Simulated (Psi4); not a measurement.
Here is a job for Psi4 on the anion CCl3⁻, with one C–Cl bond stretched to 1.5 times its normal length.
```
memory 2 GB

molecule mol {
-1 1
C    -0.011093   -0.010052    0.658198
Cl    0.000761    1.668324   -0.051984
Cl    2.173537   -1.243407   -0.427838
Cl   -1.442173   -0.832488   -0.114495
}

set {
  basis 6-31g**
  reference rhf
  stability_analysis check
  scf_type pk
}

energy('scf')
print_variables()
```

Problem. What number of basis functions does HF/6-31G** (Psi4) give?

Solution. 72

Problem. What nuclear repulsion energy does HF/6-31G** give?

Solution. 215.6763 Eh

Problem. Give the total energy at the level HF/6-31G**.

Solution. -1416.249364 Ha

Problem. Roughly what does it cost on one core?

Solution. roughly 13 core-seconds.
